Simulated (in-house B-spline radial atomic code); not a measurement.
Orbital energies and mean radii along the 76-electron series, configuration 1s2 2s2 2p6 3s2 3p6 3d10 4s2 4p6 4d10 4f14 5s2 5p6 5d3/2(4) 5d5/2(4). The effective charge is n√(-2ε), a non-relativistic measure. Computed with a B-spline radial code for spherical atoms: Dirac-Hartree-Fock, jj configuration that fills j = l - 1/2 first, finite nuclei.

```tsv
ion	Z	energy of 4d5/2 (Eh)	mean radius of 4d5/2 (bohr)	energy of 5p3/2 (Eh)	mean radius of 5p3/2 (bohr)	energy of 4f5/2 (Eh)	mean radius of 4f5/2 (bohr)	energy of 5p1/2 (Eh)	mean radius of 5p1/2 (bohr)	effective charge of 4d5/2
Bi7+	83	-20.622	0.42593	-7.2959	0.95692	-10.225	0.4355	-8.3394	0.88265	25.689
Po8+	84	-22.346	0.41762	-8.2929	0.92776	-11.671	0.4236	-9.4392	0.85529	26.741
At9+	85	-24.143	0.4096	-9.3397	0.90045	-13.192	0.41241	-10.596	0.82955	27.795
Rn10+	86	-26.013	0.40185	-10.435	0.87481	-14.784	0.40187	-11.81	0.80528	28.851
Fr11+	87	-27.954	0.39438	-11.579	0.85071	-16.448	0.39192	-13.081	0.78236	29.909
Ra12+	88	-29.965	0.38715	-12.77	0.82799	-18.182	0.3825	-14.407	0.76068	30.966
Ac13+	89	-32.046	0.38017	-14.008	0.80654	-19.985	0.37357	-15.789	0.74013	32.023
Th14+	90	-34.196	0.37342	-15.292	0.78624	-21.857	0.36508	-17.228	0.72061	33.08
Pa15+	91	-36.413	0.3669	-16.623	0.76701	-23.796	0.35701	-18.722	0.70204	34.135
U16+	92	-38.699	0.36058	-17.999	0.74875	-25.803	0.34931	-20.273	0.68436	35.19
Np17+	93	-41.051	0.35447	-19.42	0.73139	-27.876	0.34197	-21.881	0.66748	36.244
Pu18+	94	-43.47	0.34856	-20.887	0.71485	-30.016	0.33495	-23.546	0.65135	37.296
Am19+	95	-45.955	0.34283	-22.4	0.69908	-32.222	0.32824	-25.268	0.63591	38.348
Cm20+	96	-48.505	0.33727	-23.957	0.68403	-34.494	0.3218	-27.049	0.62112	39.398
Bk21+	97	-51.122	0.33189	-25.559	0.66963	-36.831	0.31563	-28.889	0.60693	40.446
Cf22+	98	-53.804	0.32667	-27.206	0.65584	-39.233	0.3097	-30.787	0.5933	41.494
Es23+	99	-56.551	0.3216	-28.898	0.64264	-41.701	0.30401	-32.747	0.58018	42.54
Fm24+	100	-59.363	0.31668	-30.635	0.62996	-44.233	0.29853	-34.766	0.56756	43.585
```

(1) How does the screening of 4d5/2 change?

Answers

(1) Z less the effective charge goes from 57.31 at Z = 83 to 56.42 at Z = 100; as the effective charge is taken from the energy by the non-relativistic formula, relativistic binding enters this too.

Cost: 18 timed runs behind this needed 0.77 to 4.2 s of wall time each (median 1.2 s), on one thread (processor not recorded).
